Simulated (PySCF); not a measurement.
**A parent and its derivatives**

Level of theory: TDDFT CAM-B3LYP/def2-SVPD, vertical, gas phase, core orbitals frozen in the response (PySCF). Geometries: GFN2-xTB; one conformer of each isolated species. Triplets are in the Tamm–Dancoff approximation. 'Strongest' means the level of largest summed f among the lowest 8 singlets; it needn't be the same kind of state in each.

Parent: `C1=CC[C@H]1NC=O`, with lowest singlet excitation energy 5.78 eV, lowest triplet energy 4.35 eV, oscillator strength of the strongest level 0.24, energy of the strongest computed level 7.28 eV. Its spectrum: 5.78 eV (f 0.002); 6.49 eV (f 0.042); 6.91 eV (f 0.054); 7.10 eV (f 0.037); 7.28 eV (f 0.236).

Shifts from the parent:

```json
{"change": "H on C replaced by N=CH2", "SMILES": "C=N[C@@H]1C=C[C@H]1NC=O", "Δ S1 (eV)": "-1.06", "Δ T1 (eV)": "-0.36", "Δ f (strongest)": "-0.05", "Δ strongest (eV)": "-0.29"}
{"change": "H on C replaced by F", "SMILES": "O=CN[C@@H]1C=C[C@H]1F", "Δ S1 (eV)": "-0.03", "Δ T1 (eV)": "+0.05", "Δ f (strongest)": "-0.08", "Δ strongest (eV)": "-0.07"}
{"change": "H on C replaced by ethynyl", "SMILES": "C#C[C@@H]1C=C[C@@H]1NC=O", "Δ S1 (eV)": "-0.01", "Δ T1 (eV)": "+0.05", "Δ f (strongest)": "-0.15", "Δ strongest (eV)": "-0.07"}
{"change": "H on C replaced by CN", "SMILES": "N#C[C@@H]1C=C[C@H]1NC=O", "Δ S1 (eV)": "-0.05", "Δ T1 (eV)": "+0.05", "Δ f (strongest)": "+0.10", "Δ strongest (eV)": "0.00"}
```

(1) Predict the same shifts for this change: H on C replaced by CHO (`O=CN[C@@H]1C=C[C@@H]1C=O`).

Results:

(1) Δ lowest singlet excitation energy -1.55 eV, Δ lowest triplet energy -0.68 eV, Δ oscillator strength of the strongest level -0.06, Δ energy of the strongest computed level -0.27 eV. Spectrum: 4.23 eV (f 0.000); 5.58 eV (f 0.033); 5.73 eV (f 0.001); 6.18 eV (f 0.011); 6.53 eV (f 0.012). S1 falls most with H on C replaced by CHO (-1.55 eV); all changes lower it. S1 is simply the lowest singlet of each species and needn't be the same kind of state throughout. Over these 5 changes the shifts of S1 and of the HOMO–LUMO gap correlate with r = 1.00.

Timing: 6 timed runs behind this (TDDFT CAM-B3LYP/def2-SVPD; inputs of 14 to 17 atoms) took 61 s to 1.7 min of wall time each (median 76 s), on one thread of various Arm Neoverse and Intel Xeon processors. The hosts were shared with other jobs, which can slow a run.
